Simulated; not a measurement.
A set of 12 reactions (ligand exchange), with CCSD(T)/CBS values in kJ/mol:

| reaction | ΔE |
| --- | --- |
| `[NH2][Mo](=[O])([OH])=[S]` + H–F → `[NH2][Mo](=[O])([F])=[S]` + H₂O | -26.4 |
| `OB[SiH]1C[SiH2]1` + H₂S → `S[SiH]1C[SiH2]1` + `BO` | -63.6 |
| `O[SiH](Cl)/C=C\[Si](O)(O)Cl` + HCl → `O[Si](O)(Cl)Cl` + `C=C[SiH](O)Cl` | -81.4 |
| `[SiH3][Al]([Cl])[SnH3]` + `C[SeH]` → `C[Se][SnH3]` + `[SiH3][AlH][Cl]` | -27.0 |
| `O[SiH2]/N=C/F` + H₂S → `O[SiH2]S` + `N=CF` | -5.1 |
| `[SiH3][O][In]([SH])[O][SiH3]` + HBr → `[SiH3][O][In]([SH])[Br]` + `O[SiH3]` | -87.8 |
| `C[SiH2]BBr` + H–F → `FBBr` + `C[SiH3]` | -151.9 |
| `COB(C)Br` + H–F → `COB(C)F` + HBr | -49.0 |
| `[F][GeH]([AlH2])[SiH3]` + `[OH][InH2]` → `[SiH3][O][InH2]` + `[F][GeH2][AlH2]` | -87.0 |
| `N[SiH2][GeH3]` + H–F → `F[SiH2][GeH3]` + NH₃ | -80.0 |
| `[SiH3]SS[SiH3]` + `O[Si]S` → `[SiH3]O[Si]S` + `[SiH3]SS` | -39.1 |
| `F[SiH](F)[GeH3]` + H₂S → `F[SiH](S)[GeH3]` + H–F | 75.5 |

Gas-phase electronic energies from the program, PBE0-D4/def2-TZVP geometries. CBS: MP2 limit from def2 TZ/QZ plus the TZ coupled-cluster correction, frozen cores. This one scheme is used for every species. Double bonds are as drawn, so ΔE can hold a change between cis and trans. Functionals use def2-TZVPP. def2 core potentials past Kr. For Br, Ge, In, Mo, Se, Sn outer-core shells are correlated without core-valence functions, which leaves a few kJ/mol of doubt a bond. Scalar relativity is left out up to krypton. Each species was taken in one conformer, which may not be the lowest.

Task: Give the mean, mean absolute and largest difference (level minus CCSD(T)/CBS, kJ/mol) for: r2SCAN-D4, PBE0-D4, ωB97X-V, B2PLYP, PBE, MP2/def2-TZVPP, SCS-MP2/def2-TZVPP, CCSD/def2-TZVPP, CCSD(T)/def2-TZVPP, HF/def2-QZVPP, MP2/def2-QZVPP, SCS-MP2/def2-QZVPP, HF/CBS(def2), CCSD/CBS(def2). (Estimate.)

Result: the program gave:
| level | mean | mean absolute | largest |
| --- | --- | --- | --- |
| r2SCAN-D4 | -2.0 | 5.2 | -12.4 |
| PBE0-D4 | 1.3 | 6.2 | 15.4 |
| ωB97X-V | -2.6 | 3.8 | -12.0 |
| B2PLYP | -4.2 | 6.7 | -18.0 |
| PBE | 1.2 | 8.6 | 25.4 |
| MP2/def2-TZVPP | -1.0 | 3.1 | -8.0 |
| SCS-MP2/def2-TZVPP | -3.2 | 5.4 | -13.3 |
| CCSD/def2-TZVPP | -1.5 | 4.8 | -10.7 |
| CCSD(T)/def2-TZVPP | 0.3 | 3.5 | -6.5 |
| HF/def2-QZVPP | -14.8 | 21.5 | -34.5 |
| MP2/def2-QZVPP | -1.4 | 3.8 | -7.9 |
| SCS-MP2/def2-QZVPP | -3.6 | 5.2 | -12.6 |
| HF/CBS(def2) | -14.9 | 21.6 | -34.6 |
| CCSD/CBS(def2) | -1.8 | 2.8 | -5.1 |

The largest T1 diagnostic in the set is 0.025, for `[NH2][Mo](=[O])([OH])=[S]` (customary mark 0.02).

CCSD(T)/CBS is a level of theory with its own doubt, and the functionals carry their triple-zeta basis error, so these figures describe this set and don't rank the functionals.

Wall times of runs on species here (2 to 15 atoms): PBE0-D4/def2-TZVPP single point (41 runs), 0.15 to 9.5 s each on 2 to 4 threads, plus one NVIDIA H100 GPU for 2 of the runs; wB97X-V/def2-TZVPP single point (41 runs), 0.4 to 18 s each on 2 to 4 threads, plus one NVIDIA H100 GPU for 2 of the runs; PBE0-D4/def2-TZVP relaxation (41 runs), 0.6 s to 1.9 min each on 2 to 4 threads, plus one NVIDIA H100 GPU for 3 of the runs; PBE0-D4/def2-TZVP vibrational analysis (34 runs), 0.8 s to 5.1 min each on 2 to 4 threads, plus one NVIDIA H100 GPU for one of the runs. They ran on various AMD EPYC, Arm Neoverse and Intel Xeon processors (where recorded). Some hosts and some GPUs were shared with other jobs. The program was a development build.
